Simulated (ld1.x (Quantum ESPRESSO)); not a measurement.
# PBE TM dataset for platinum (Pt), scalar-relativistic all-electron reference.

ld1.x (Quantum ESPRESSO) 7.5 was run on this input:

```
&input
   title='Pt', zed=78., rel=1, dft='PBE', iswitch=3,
   config='[Xe] 4f14 5d9 5f-2 6s0.75 6p0.25',
   nld=4, rlderiv=3.80, eminld=-2.0, emaxld=5.0, deld=0.02
 /
 &inputp
   pseudotype=2, tm=.true., lloc=-2, rcloc=1.60,
   nlcc=.true., new_core_ps=.true., rcore=0.90,
   file_pseudopw='Pt.UPF', file_wfcaegen='ae.wfc', file_wfcncgen='nc.wfc', file_beta='beta', file_chi='chi'
 /
4
6S  1  0   0.75   0.00  2.60  2.60  0.0
6P  2  1   0.25   0.00  3.50  3.50  0.0
5D  3  2   9.00   0.00  1.80  1.80  0.0
5F  4  3  -2.00   0.05  2.80  2.80  0.0
 &test
   configts(1)='5d9 6s0.75 6p0.25'
 /
```

Command:

```bash
ld1.x < Pt.in > Pt.out
```

Output (shortened: banner, matrices, multipoles, cross overlaps and the repeated all-electron block are left out):

```
Program LD1 v.7.5
     --------------------------- All-electron run ----------------------------

     Pt
     scalar relativistic calculation

     atomic number is 78.00
     dft =PBE   lsd =0 sic =0 latt =0  beta=0.20 tr2=1.0E-14
     Exchange-correlation= PBE
                           (   1   4   3   4   0   0   0)
     mesh =1277 r(mesh) =  98.81913 a.u. xmin = -7.00 dx = 0.01250
     1 Ry =  13.60569312 eV, c = 137.03599908

     n l     nl                  e(Ry)          e(Ha)          e(eV)
     1 0     1S 1( 2.00)     -5765.2203     -2882.6102    -78439.8187
     2 0     2S 1( 2.00)     -1012.8116      -506.4058    -13780.0040
     2 1     2P 1( 6.00)      -877.6185      -438.8093    -11940.6081
     3 0     3S 1( 2.00)      -237.9337      -118.9668     -3237.2526
     3 1     3P 1( 6.00)      -198.5714       -99.2857     -2701.7020
     4 0     4S 1( 2.00)       -51.1612       -25.5806      -696.0839
     4 1     4P 1( 6.00)       -38.2556       -19.1278      -520.4937
     3 2     3D 1(10.00)      -155.9291       -77.9646     -2121.5238
     5 0     5S 1( 2.00)        -7.5252        -3.7626      -102.3854
     5 1     5P 1( 6.00)        -4.1595        -2.0797       -56.5928
     4 2     4D 1(10.00)       -22.5929       -11.2964      -307.3920
     4 3     4F 1(14.00)        -5.1917        -2.5958       -70.6364
     5 2     5D 1( 9.00)        -0.4919        -0.2459        -6.6922
     6 0     6S 1( 0.75)        -0.4469        -0.2234        -6.0804
     6 1     6P 1( 0.25)        -0.0854        -0.0427        -1.1615

     final scf error:  1.3E-15 reached in  34 iterations

     Etot =  -36826.951543 Ry,  -18413.475771 Ha, -501056.201347 eV

     Ekin =   41083.345822 Ry,   20541.672911 Ha,  558967.395726 eV
     Encl =  -91523.965183 Ry,  -45761.982592 Ha,-1245246.983684 eV
     Eh   =   14321.989454 Ry,    7160.994727 Ha,  194860.593423 eV
     Exc  =    -708.321636 Ry,    -354.160818 Ha,   -9637.206813 eV

     normalization and overlap integrals

     s(1S/1S) =  1.000000  <r> =   0.0171  <r2> =    0.0004  r(max) =   0.0106
     s(2S/2S) =  1.000000  <r> =   0.0723  <r2> =    0.0062  r(max) =   0.0612
     s(2P/2P) =  1.000000  <r> =   0.0652  <r2> =    0.0052  r(max) =   0.0507
     s(3S/3S) =  1.000000  <r> =   0.1871  <r2> =    0.0400  r(max) =   0.1726
     s(3P/3P) =  1.000000  <r> =   0.1882  <r2> =    0.0411  r(max) =   0.1726
     s(4S/4S) =  1.000000  <r> =   0.4150  <r2> =    0.1944  r(max) =   0.3890
     s(4P/4P) =  1.000000  <r> =   0.4419  <r2> =    0.2219  r(max) =   0.4089
     s(3D/3D) =  1.000000  <r> =   0.1704  <r2> =    0.0340  r(max) =   0.1396
     s(5S/5S) =  1.000000  <r> =   0.9526  <r2> =    1.0186  r(max) =   0.8657
     s(5P/5P) =  1.000000  <r> =   1.1048  <r2> =    1.3824  r(max) =   0.9810
     s(4D/4D) =  1.000000  <r> =   0.4682  <r2> =    0.2534  r(max) =   0.4193
     s(4F/4F) =  1.000000  <r> =   0.5162  <r2> =    0.3247  r(max) =   0.3842
     s(5D/5D) =  1.000000  <r> =   1.6908  <r2> =    3.4748  r(max) =   1.2596
     s(6S/6S) =  1.000000  <r> =   2.9082  <r2> =    9.7587  r(max) =   2.3828
     s(6P/6P) =  1.000000  <r> =   5.0622  <r2> =   31.1447  r(max) =   3.6448

     ------------------------ End of All-electron run ------------------------

     --------------------- Generating NC pseudopotential ---------------------

      Generating local potential from pseudized AE potential:
      Matching radius rcloc =   1.6000
      Enforcing V''(0)=0 (lloc=-2)

      Local pseudo, rcloc= 1.597 Estimated cut-off energy=    12.76 Ry

      Computing core charge for nlcc:

       r > 0.91 : true rho core
      Core charge pseudized with two Bessel functions
      Integrated core pseudo-charge :  23.28

      Wfc   6S  rcut= 2.568  Using Troullier-Martins method

      Wfc   6P  rcut= 3.467  Using Troullier-Martins method

      Wfc   5D  rcut= 1.810  Using Troullier-Martins method

      Wfc   5F  rcut= 2.768  Using Troullier-Martins method

     ------------------- End of pseudopotential generation -------------------

     Computing logarithmic derivative in   3.80783
     Computing logarithmic derivative in   3.80783
     Computing the partial wave expansion
     R is outside the sphere for l=    0 j= 0.00
     R is outside the sphere for l=    1 j= 0.00
     R is outside the sphere for l=    2 j= 0.00
     R is outside the sphere for l=    3 j= 0.00

     ---------------------- Testing the pseudopotential ----------------------

     Pt
     scalar relativistic calculation

     atomic number is 78.00   valence charge is 10.00
     dft =PBE   lsd =0 sic =0 latt =0  beta=0.20 tr2=1.0E-14
     mesh =1277 r(mesh) =  98.81913 xmin = -7.00 dx = 0.01250

     n l     nl             e AE (Ry)        e PS (Ry)    De AE-PS (Ry)
     3 2     5D   1( 9.00)       -0.49187       -0.49187        0.00000
     1 0     6S   1( 0.75)       -0.44690       -0.44690        0.00000
     2 1     6P   1( 0.25)       -0.08537       -0.08537        0.00000

     eps = 1.0E-15  iter =  6

     Etot =  -36826.951543 Ry,  -18413.475771 Ha, -501056.201347 eV
     Etotps =  -113.880758 Ry,     -56.940379 Ha,   -1549.426649 eV

     Ekin =      41.004655 Ry,      20.502327 Ha,     557.896746 eV
     Encl =    -124.748174 Ry,     -62.374087 Ha,   -1697.285366 eV
     Ehrt =      50.002616 Ry,      25.001308 Ha,     680.320244 eV
     Ecxc =     -73.694581 Ry,     -36.847291 Ha,   -1002.665859 eV
     (Ecc =     -60.546580 Ry,     -30.273290 Ha,    -823.778192 eV)
     Epseu=      -6.445274 Ry,      -3.222637 Ha,     -87.692414 eV

     ---------------------- End of pseudopotential test ----------------------
```

Note: ghost state, extra bound levels that the all-electron valence spectrum of the same l lacks: s at -19.4 eV. A true bound ghost makes a file unfit for plane-wave use.

Generation and configuration tests took about 1.6 s on one core of a shared server CPU.
